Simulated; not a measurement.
Species: Bk4+. Configuration: [Rn] 5f7 (the NIST ground configuration). Method: Dirac Kohn-Sham, LDA (Slater exchange, VWN5 correlation), spin-unpolarised, spherical densities, finite nucleus; open shells fill j = l - 1/2 first; Fermi nuclear charge, rms radius 5.82 fm (estimated from 0.836 A^(1/3) + 0.57 fm); computed with a radial shooting solver on a logarithmic mesh with Libxc functionals.

X-ray form factor f0, the Fourier transform of the density (f0(0) = 93):

sin(theta)/lambda (1/angstrom)  f0 (electrons)
0.05                                    92.169
0.1                                     89.809
0.15                                    86.274
0.2                                     82.023
0.25                                    77.499
0.3                                     73.039
0.4                                     65.019
0.5                                     58.431
0.6                                     52.998
0.8                                     44.413
1                                       37.893
1.25                                    31.623
1.5                                     26.618
2                                       19.337

The calculation behind this needed 0.2 s (wall time) on one thread (processor not recorded).
